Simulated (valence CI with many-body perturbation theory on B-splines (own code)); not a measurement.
Sensitivity of CI+MBPT for Mc⁷⁵⁺

Computed by configuration interaction combined with many-body perturbation theory (CI+MBPT): four valence electrons over a frozen Dirac-Fock core [Kr], radial functions for each j: 6 s, 6 p, 5 d, 5 f, 1 g, with the one-electron correlation potential Σ1 (screened to all orders), the two-electron term Σ2, the three-electron term Σ3, Breit, model QED; selected single and double excitations, second order for the rest, scaled by the run's own slope (own B-spline code, finite nucleus).

No measured spectrum was set against this ion. As an estimate, large intervals hold to a few tenths of a per cent, small ones and those within an open d or f shell to about a per cent. The list stops below the first excitations out of the core. Only levels of the ground parity were solved; by the run's estimate the other parity begins above the list, which can be wrong where configurations are misplaced. The start configuration was taken from a lighter ion of the sequence.

The reference run has the lowest level (4d3/2^4) J=0 and an ionisation energy of 6034.62 eV. Its largest variational space holds 7044 state functions.

Levels are named by their leading jj configuration (3d3/2^4 stands for four electrons in 3d with j = 3/2), which in mixed levels can hold well under half, so a name can repeat and another be missing.

Changed runs:
A. scale of Σ1 1 → 0; scale of Σ2 1 → 0; three-electron term on → off
B. natural orbitals for correlation on → off
C. highest l with Σ1, explicit Σ2 and valence Breit (higher l get mean screening factors) 3 → 1; core polarisation of operators on → off
D. logarithmic knot step 0.27 → 1.1 (bad on purpose)

Excitation energies of the reference run in cm⁻¹, and shifts in cm⁻¹:

```json
{"Level": "(4d3/2^3 4d5/2) J=1", "Reference": "1404280", "A": "-6084", "B": "-569", "C": "-3994", "D": "+1980"}
{"Level": "(4d3/2^3 4d5/2) J=4", "Reference": "1476820", "A": "-1993", "B": "-423", "C": "+3209", "D": "+1997"}
{"Level": "(4d3/2^3 4d5/2) J=2", "Reference": "1502200", "A": "-2849", "B": "-155", "C": "-2934", "D": "+2002"}
{"Level": "(4d3/2^3 4d5/2) J=3", "Reference": "1517970", "A": "-1495", "B": "-167", "C": "-2334", "D": "+2005"}
{"Level": "Ionisation energy (eV)", "Reference": "6034.62", "A": "-6.54", "B": "-0.22", "C": "+3.42", "D": "+0.45"}
```

Timing: 5 timed runs behind this took 16 to 35 s of wall time each (median 34 s), on one thread of Arm Neoverse V1. The hosts were shared with other jobs, which can slow a run.
